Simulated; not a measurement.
`C1=[CH][AlH][CH2]O1`. The species carries charge 0 and has multiplicity 1.

```xyz
10

C    -0.690    0.969   -0.594
C     0.484    1.330   -0.034
Al    1.181   -0.268    0.707
C    -0.399   -1.273    0.067
O    -1.203   -0.270   -0.596
H    -1.366    1.646   -1.115
H     0.765    2.372   -0.115
H     2.464   -0.726    1.512
H    -0.204   -2.057   -0.671
H    -1.032   -1.724    0.838
```

(1) List the harmonic frequencies (cm⁻¹, unscaled) at PBE0-D4/def2-TZVP. (Estimate.)

(2) Is this a minimum?

(3) Give the ideal-gas thermochemistry at 298.15 K and 1 bar (rigid rotor, harmonic oscillator; point group Cs, symmetry number 1).

(4) Rotational constants (cm⁻¹)?

Answers

(1) The calculation gave: 168, 348, 434, 436, 548, 610, 620, 708, 784, 822, 916, 993, 1030, 1181, 1212, 1291, 1348, 1441, 1575, 1944, 3050, 3092, 3151, 3228.

(2) Yes, all 24 modes are real.

(3) Zero-point energy 185.0 kJ/mol; H(298) − E = 201.4 kJ/mol; entropy 304.6 J/(mol·K), of which translation 164.1, rotation 107.4, vibration 33.0; G(298) − E = 110.6 kJ/mol.

(4) 0.2254, 0.158, 0.09451.

Wall-clock times of runs on this molecule (10 atoms): PBE0-D4/def2-TZVP relaxation, 41 s; PBE0-D4/def2-TZVP vibrational analysis, 3.7 min. They ran on 2 threads of Arm Neoverse V1. The hosts were shared with other jobs. The program was a development build.
